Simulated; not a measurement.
Species: trifluoromethoxyethene, C3H3F3O (charge 0, singlet). SMILES: FC(F)(F)OC=C

Atoms: C1, C2, O3, C4, F5, F6, F7, H8, H9, H10. Bonds: C1-C2, C1-H8, C1-H9, C2-O3, C2-H10, O3-C4, C4-F5, C4-F6, C4-F7.

Optimised bond lengths (Å) and angles (degrees) of the syn conformer (planar C1=C2-O3-C4 skeleton with C4 cis to C1; H8 cis to O3; F5 in the plane, anti to C2) at several levels: PBE/def2-TZVP with the program; r2SCAN/def2-TZVP with the program; B3LYP-D3(BJ)/def2-TZVP with the program; PBE0/def2-TZVP with the program; wB97X-V/def2-TZVP with the program.

```json
[
 {"coordinate": "C1-C2", "PBE/def2-TZVP": "1.330", "r2SCAN/def2-TZVP": "1.323", "B3LYP-D3(BJ)/def2-TZVP": "1.321", "PBE0/def2-TZVP": "1.320", "wB97X-V/def2-TZVP": "1.321"},
 {"coordinate": "C1-H8", "PBE/def2-TZVP": "1.087", "r2SCAN/def2-TZVP": "1.080", "B3LYP-D3(BJ)/def2-TZVP": "[?]", "PBE0/def2-TZVP": "1.080", "wB97X-V/def2-TZVP": "1.082"},
 {"coordinate": "C1-H9", "PBE/def2-TZVP": "1.088", "r2SCAN/def2-TZVP": "1.081", "B3LYP-D3(BJ)/def2-TZVP": "[?]", "PBE0/def2-TZVP": "1.081", "wB97X-V/def2-TZVP": "1.083"},
 {"coordinate": "C2-O3", "PBE/def2-TZVP": "1.392", "r2SCAN/def2-TZVP": "1.386", "B3LYP-D3(BJ)/def2-TZVP": "[?]", "PBE0/def2-TZVP": "1.376", "wB97X-V/def2-TZVP": "1.386"},
 {"coordinate": "O3-C4", "PBE/def2-TZVP": "1.364", "r2SCAN/def2-TZVP": "1.355", "B3LYP-D3(BJ)/def2-TZVP": "1.352", "PBE0/def2-TZVP": "1.349", "wB97X-V/def2-TZVP": "1.352"},
 {"coordinate": "C4-F5", "PBE/def2-TZVP": "1.341", "r2SCAN/def2-TZVP": "1.328", "B3LYP-D3(BJ)/def2-TZVP": "[?]", "PBE0/def2-TZVP": "1.322", "wB97X-V/def2-TZVP": "1.327"},
 {"coordinate": "C4-F6", "PBE/def2-TZVP": "1.355", "r2SCAN/def2-TZVP": "1.342", "B3LYP-D3(BJ)/def2-TZVP": "[?]", "PBE0/def2-TZVP": "1.334", "wB97X-V/def2-TZVP": "1.340"},
 {"coordinate": "C2-C1-H8", "PBE/def2-TZVP": "124.2", "r2SCAN/def2-TZVP": "124.2", "B3LYP-D3(BJ)/def2-TZVP": "124.1", "PBE0/def2-TZVP": "124.2", "wB97X-V/def2-TZVP": "124.1"},
 {"coordinate": "C2-C1-H9", "PBE/def2-TZVP": "117.8", "r2SCAN/def2-TZVP": "117.6", "B3LYP-D3(BJ)/def2-TZVP": "[?]", "PBE0/def2-TZVP": "117.8", "wB97X-V/def2-TZVP": "117.7"}
]
```

Complete the blanks.


- C1-H8, B3LYP-D3(BJ)/def2-TZVP: 1.079
- C1-H9, B3LYP-D3(BJ)/def2-TZVP: 1.080
- C2-O3, B3LYP-D3(BJ)/def2-TZVP: 1.387
- C4-F5, B3LYP-D3(BJ)/def2-TZVP: 1.330
- C4-F6, B3LYP-D3(BJ)/def2-TZVP: 1.344
- C2-C1-H9, B3LYP-D3(BJ)/def2-TZVP: 118.0
